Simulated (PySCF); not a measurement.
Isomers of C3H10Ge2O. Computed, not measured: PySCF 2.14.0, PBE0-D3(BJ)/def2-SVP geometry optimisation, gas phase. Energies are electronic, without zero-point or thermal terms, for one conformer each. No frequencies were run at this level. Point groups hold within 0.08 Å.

Question: Order them by energy at this level, lowest first, and give relative energies in kcal/mol.
A. `[GeH3:1][O:2][CH:3]1[CH2:4][GeH2:5][CH2:6]1` with Ge1–O2–C3–C4 173°, O2–C3–C4–Ge5 149°, C3–C4–Ge5–C6 -19°, C4–Ge5–C6–C3 19°, O2–C3–C6–Ge5 -146°
B. `[GeH3:1][O:2][GeH2:3][CH:4]1[CH2:5][CH2:6]1` with Ge1–O2–Ge3–C4 110°, O2–Ge3–C4–C5 28°

Answer: B (0.0), A (13.0).

As drawn, the lower has a three-membered ring, which the higher lacks; the higher has a four-membered ring, which the lower lacks.

```json
{"SMILES": "[GeH3][O][GeH2][CH]1CC1", "E (Eh)": "-4348.15747", "E rel (kcal/mol)": "0.0", "dipole (D)": "1.02", "point group": "C1", "A, B, C (MHz)": "2484, 796.5, 653.0"}
{"SMILES": "[GeH3][O]C1[CH2][GeH2][CH2]1", "E (Eh)": "-4348.13670", "E rel (kcal/mol)": "13.0", "dipole (D)": "0.98", "point group": "C1", "A, B, C (MHz)": "6431, 468.8, 448.6"}
```

How do the relative energies change in single points at KT3/pcSseg-1 (no added dispersion term) on the same geometries?

```json
{"SMILES": "[GeH3][O][GeH2][CH]1CC1", "PBE0-D3(BJ)/def2-SVP (kcal/mol)": "0.0", "KT3/pcSseg-1 (kcal/mol)": "0.0", "shift": "0.0"}
{"SMILES": "[GeH3][O]C1[CH2][GeH2][CH2]1", "PBE0-D3(BJ)/def2-SVP (kcal/mol)": "13.0", "KT3/pcSseg-1 (kcal/mol)": "12.0", "shift": "-1.0"}
```

Each column counts from its own lowest isomer. The order is unchanged; the largest shift is 1.0 kcal/mol.

Wall time of the runs with 16 atoms in the input: KT3/pcSseg-1 NMR shielding (2 runs), 47 s to 1.9 min each; PBE0-D3(BJ)/def2-SVP geometry optimisation (2 runs), 4.4 to 5.7 min each. They ran on one thread of Intel Xeon at 2.5 GHz (where recorded). Each time covers all that its run computed. Some hosts were shared, so the times are rough.
